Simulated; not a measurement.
Question: These are the eigenvalues of the occupied orbitals of an atom or ion with whole-number occupations (hartree). Calculated with a radial shooting solver on a logarithmic mesh with Libxc functionals: scalar-relativistic Kohn-Sham, r2SCAN, spin-unpolarised, spherical densities, finite nucleus; meta-GGA in the generalised Kohn-Sham scheme; Fermi nuclear charge, rms radius of each element as measured or else 0.836 A^(1/3) + 0.57 fm.

| orbital | eigenvalue |
|---|---|
| 1s | -4735.784 |
| 2s | -902.4098 |
| 2p | -738.4948 |
| 3s | -232.2362 |
| 3p | -187.0446 |
| 3d | -150.2040 |
| 4s | -61.65923 |
| 4p | -46.87517 |
| 4d | -32.78439 |
| 4f | -18.19985 |
| 5s | -14.70033 |
| 5p | -10.06242 |
| 5d | -5.35048 |
| 6p | -1.84549 |
| 5f | -1.09093 |

Which element is it, and in what charge state? The configuration may be excited.

Answer: Z = 96, curium, charge +3: Cm3+ in [Xe] 4f14 5d10 5f9 6p6. The list shows which subshells hold electrons but not how many an open one holds; the 1s level, -4735.8 hartree, gives Z - s = 97.3 by -(Z - s)^2/2, which with screening and relativity narrows Z to a few neighbours, and the depths of the outer levels then fix element, charge and occupations together.

The calculation behind this took 0.16 s of wall time on one thread (processor not recorded).
